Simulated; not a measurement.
The gradient vanishes at this geometry of [ZrFCl2]+.

```xyz
4

Zr    -0.0602     0.0000     0.0927
F     -1.0653     0.0000     1.6420
Cl    -1.0777     0.0000    -1.9318
Cl     2.2032     0.0000     0.1972
```
Charge +1, spin multiplicity 1.

**Question.** Minimum or saddle, according to PBE0-D3(BJ)/def2-TZVP with def2 ECPs, restricted?

**Answer.** First-order saddle, 88i cm⁻¹. Modes (cm⁻¹): 88i, 102, 146, 444, 498, 749. The lowest imaginary mode moves mainly F2, Zr1. Stepping along it and relaxing lowers the energy by 3.42 kcal/mol: the bonds are kept, in a shape that is pyramidal, angles summing to 327° (that point against this one: sorted bond angles differing by up to 11°), and the point group is then Cs (minimum). The finite-difference Hessian keeps the D3 coordination weights fixed.
